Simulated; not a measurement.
`N#[C][SnH]([Cl])[Cl]`, relaxed with RKS PBE0-D4/def2-TZVP in the Gaussian-basis code of the program from a PBE-D4/def2-SVP geometry. The force threshold is 0.005 eV/Å; the program also tests the step.

Charge 0, multiplicity 1. Sn: def2 effective core potential.

Start:

```xyz
6

N    -1.075   -1.868   -1.669
C    -0.643   -1.031   -0.968
Sn    0.121    0.504    0.284
Cl    2.428    0.605   -0.138
Cl   -0.201   -0.227    2.491
H    -0.630    2.017    0.001
```

(1) How much energy does the relaxation release, and in how many steps? (Estimate.)

(2) Which bonds change most? (Estimate.)

(3) Give the relaxed structure. (Best estimate.)

Answers

(1) Computed: 0.08 eV, in 4 steps.

(2) The program gave: Sn3–Cl4 from 2.347 to 2.296 Å; Sn3–Cl5 from 2.347 to 2.296 Å; C2–Sn3 from 2.124 to 2.097 Å; Sn3–H6 from 1.713 to 1.688 Å.

(3) Computed: 
```xyz
6

N    -1.062   -1.837   -1.645
C    -0.631   -1.023   -0.955
Sn    0.123    0.495    0.280
Cl    2.381    0.595   -0.125
Cl   -0.189   -0.215    2.440
H    -0.621    1.985    0.005
```

Wall-clock times of runs on this molecule (6 atoms): PBE0-D4/def2-SVP single point, 1.2 s; PBE0-D4/def2-TZVP relaxation, 23 s; PBE0-D4/def2-TZVP vibrational analysis, 1.8 min. They ran on 4 threads of Arm Neoverse V1. The hosts were shared, so the times are rough. The program was a development build.
